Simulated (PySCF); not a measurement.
# Ionisation energy of Po⁷⁰⁺ by level of theory

Po⁷⁰⁺ [Ne] 3s2 3p2 (3P) → Po⁷¹⁺ [Ne] 3s2 3p1 (2P), as a difference of total energies. Calculation: PySCF 2.14, in an even-tempered Gaussian basis (17 s from 22 bohr⁻², ratio 2.5; 12 p from 29 bohr⁻², ratio 2.5; 4 d from 110 bohr⁻², ratio 2.7; 4 f from 160 bohr⁻², ratio 2.7); scalar relativity by spin-free X2C-1e. Correlated levels: outer shells: 1s2 frozen; virtual orbitals above 40 to 60 times the deepest correlated orbital energy dropped. The calculations carry no spin-orbit coupling.

| method | ionisation energy (eV) |
| --- | --- |
| UHF | 8611.3 |
| MP2 (outer shells) | 8612.1 |
| SCS-MP2 (outer shells) | 8611.8 |
| CCSD (outer shells) | 8612.0 |
| CCSD(T) (outer shells) | 8612.0 |

Spin-orbit coupling is strong in these open shells (close to jj coupling). The scalar numbers leave it out and a first-order estimate fails, so it can dominate the gap to the real levels.

Breit and QED terms and the two-electron picture change are absent.

For comparison: 9050 ± 60 eV (theoretical estimate listed by NIST; NIST Atomic Spectra Database, ionization energies).
